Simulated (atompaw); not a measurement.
**Au (Z = 79): PAW (atompaw) pseudisation with PBEsol, scalar-relativistic reference atom.**

Au (Z = 79), PAW, made with atompaw 4.2.0.5 (PBEsol, scalar-relativistic). Core [Kr] 4d10 4f14 5s2, reference 5p6 5d10 6s0 6p1. Waves: 6s (bound, empty): rc 2.25 bohr; 6s channel at 4.2 Ry: rc 2.25 bohr; 5p (bound): rc 1.50 bohr; 6p (bound): rc 1.60 bohr; 5d (bound): rc 2.25 bohr; 5d channel at 1.1 Ry: rc 1.55 bohr; 5f channel at 0.15 Ry: rc 2.25 bohr; 5f channel at 2.85 Ry: rc 2.25 bohr. Local part: troulliermartins scheme with l = 4 at 1 Ry, radius 2.15 bohr. Core correction: smooth core density matched at 1.45 bohr. Augmentation charge: sinc compensation charge, radius 2.10 bohr; PAW radius 2.25 bohr; waves and projectors: custom rrkj vanderbiltortho.

All-electron outer shells of the reference configuration (PBEsol, scalar-relativistic, ld1.x):

```csv
shell,level (eV),outermost node (bohr),outermost maximum (bohr)
5s,-110.64,0.48,0.84
4f,-83.36,–,0.37
5p,-62.03,0.52,0.96
5d,-9.03,0.56,1.21
6s,-7.39,1.11,2.27
6p,-1.81,1.32,3.38
```

Q: Does the generator finish with these settings?

A: Yes, a potential is produced.

Q: Estimate the cutoffs (Ry, on a coarse ladder) from which the occupation-weighted sum of valence levels, in a spherical-Bessel basis at the reference potential, stays within 10 and 1 mRy of its value at 400 Ry.

A: 40 Ry and 70 Ry.

Q: What does a ghost test show?

A: Ghost state, extra bound levels that the all-electron valence spectrum of the same l lacks: s at -35.2 eV. A true bound ghost makes a file unfit for plane-wave use.

Q: Is the overlap operator S = 1 + Σ q|β⟩⟨β| positive definite (Bessel basis up to 400 Ry)?

A: Yes: its lowest eigenvalue is 0.16 (d channel).

The atompaw run behind this took 15 s (wall time) on one thread (processor not recorded).
